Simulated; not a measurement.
Values are calculated unless marked as measured or tabulated.
A nucleus of charge 86.75 with 85 electrons, 85 electrons, occupied as [Hg] 6p5.

Code: a radial shooting solver on a logarithmic mesh with Libxc functionals. Model: non-relativistic Kohn-Sham, TPSS, spin-polarised, spherical densities, point nucleus; open shells are filled with parallel spins first (spin-orbit coupling, left out, can overturn this in heavy ions); meta-GGA in the generalised Kohn-Sham scheme; relativity is left out, which matters for an element this heavy.

Energy parts (eV):
total: -607503.28
kinetic: 607372.74
electron-nucleus: -1441981.32
Hartree: 237870.52
exchange-correlation: -10765.22

Orbitals (lengths in bohr, moments of r in powers of bohr; r(90%) holds 90 % of the orbital's charge):
| orbital | occ. | eigenvalue (eV) | <r> | <r^4> | <r^2> | r(90%) |
|---|---|---|---|---|---|---|
| 1s up | 1 | -88925.76 | 0.01743 | 4.153e-07 | 0.0004061 | 0.0310 |
| 1s down | 1 | -88925.74 | 0.01743 | 4.153e-07 | 0.0004061 | 0.0310 |
| 2s up | 1 | -15209.72 | 0.07315 | 0.00006571 | 0.006268 | 0.112 |
| 2s down | 1 | -15209.71 | 0.07315 | 0.00006571 | 0.006268 | 0.112 |
| 2p up | 3 | -14677.31 | 0.06174 | 0.00004092 | 0.004612 | 0.0995 |
| 2p down | 3 | -14677.29 | 0.06174 | 0.00004092 | 0.004612 | 0.0995 |
| 3s up | 1 | -3741.052 | 0.1830 | 0.002158 | 0.03814 | 0.266 |
| 3s down | 1 | -3741.040 | 0.1830 | 0.002158 | 0.03814 | 0.266 |
| 3p up | 3 | -3484.973 | 0.1739 | 0.001887 | 0.03493 | 0.259 |
| 3p down | 3 | -3484.956 | 0.1739 | 0.001887 | 0.03493 | 0.259 |
| 3d up | 5 | -3008.513 | 0.1512 | 0.001224 | 0.02662 | 0.233 |
| 3d down | 5 | -3008.496 | 0.1512 | 0.001224 | 0.02662 | 0.233 |
| 4s up | 1 | -900.7567 | 0.3953 | 0.04399 | 0.1757 | 0.563 |
| 4s down | 1 | -900.7364 | 0.3953 | 0.04399 | 0.1757 | 0.563 |
| 4p up | 3 | -785.3253 | 0.3963 | 0.04611 | 0.1779 | 0.571 |
| 4p down | 3 | -785.3012 | 0.3963 | 0.04611 | 0.1779 | 0.571 |
| 4d up | 5 | -571.7381 | 0.3962 | 0.05034 | 0.1805 | 0.586 |
| 4d down | 5 | -571.7097 | 0.3962 | 0.05033 | 0.1804 | 0.586 |
| 4f up | 7 | -279.4381 | 0.3921 | 0.05998 | 0.1810 | 0.611 |
| 4f down | 7 | -279.4046 | 0.3921 | 0.05996 | 0.1810 | 0.611 |
| 5s up | 1 | -187.7828 | 0.8451 | 0.8975 | 0.7974 | 1.19 |
| 5s down | 1 | -187.7093 | 0.8452 | 0.8973 | 0.7974 | 1.19 |
| 5p up | 3 | -145.9891 | 0.8912 | 1.146 | 0.8911 | 1.27 |
| 5p down | 3 | -145.9164 | 0.8911 | 1.145 | 0.8908 | 1.27 |
| 5d up | 5 | -75.0884 | 1.030 | 2.275 | 1.209 | 1.51 |
| 5d down | 5 | -74.9752 | 1.029 | 2.255 | 1.205 | 1.51 |
| 6s up | 1 | -34.5947 | 1.978 | 27.32 | 4.361 | 2.81 |
| 6s down | 1 | -33.8543 | 1.976 | 27.39 | 4.357 | 2.81 |
| 6p up | 3 | -24.1734 | 2.247 | 47.21 | 5.656 | 3.23 |
| 6p down | 2 | -23.4300 | 2.255 | 48.32 | 5.703 | 3.25 |

The highest occupied level is 6p down at -23.430 eV. Summed over all electrons, <r^2> = 62.46 bohr^2, which gives a Langevin (diamagnetic) susceptibility term of -49.5 x 10^-6 cm^3/mol. The spin density at the nucleus is -0.3785 e/bohr^3 (1s -0.0297, 2s 0.0176, 3s 0.0297, 4s 0.0315, 5s 0.1546, 6s -0.5823). Virial ratio -V/T = 2.00021. Spin moment in Bohr magnetons: 1. The density falls to 0.001 e/bohr^3 at r = 4.11 bohr.

The calculation behind this needed 0.2 s (wall time) on one thread (processor not recorded).
